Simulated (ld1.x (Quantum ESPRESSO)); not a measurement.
## Building the RRKJ potential for neodymium (PBE, fully relativistic).

```json
{
  "Element": "neodymium",
  "Generator": "ld1.x (Quantum ESPRESSO) 7.5",
  "Type": "norm-conserving RRKJ (Kleinman–Bylander form)",
  "Functional": "PBE",
  "Relativity": "fully relativistic",
  "Frozen core": "[Xe]",
  "Valence charge": "6",
  "Reference configuration": "4f4 5d0 6s2 6p0",
  "Partial waves": "6p (bound, empty): rc 3.85 bohr; 5d (bound, empty): rc 3.55 bohr; 4f (bound): rc 1.25 bohr; 6s (bound): rc 4.05 bohr",
  "Local potential": "the s channel",
  "Core correction": "Bessel-smoothed model core inside 0.85 bohr",
  "rho0": "0.005"
}
```

Open shells are filled in proportion to 2j + 1 (rel_dist='average').

All-electron outer shells of the reference configuration (PBE, scalar-relativistic, ld1.x):

| shell | level (eV) | outermost node (bohr) | outermost maximum (bohr) |
| --- | --- | --- | --- |
| 5s | -40.46 | 0.72 | 1.32 |
| 5p | -22.09 | 0.77 | 1.50 |
| 6s | -3.50 | 1.77 | 3.78 |
| 5d | -1.92 | 0.88 | 2.24 |
| 4f | -1.75 | – | 0.67 |
| 6p | -1.23 | 2.14 | 5.04 |

Is a potential produced?

No. ld1.x (Quantum ESPRESSO) 7.5 stopped with "compute_chi: n is too large": the Bessel-function wave could not be built (negative determinant in compute_phi), and the routine for χ then failed on it.

Time and hardware: the calculation behind this lasted 0.26 s of wall time on one thread (processor not recorded).
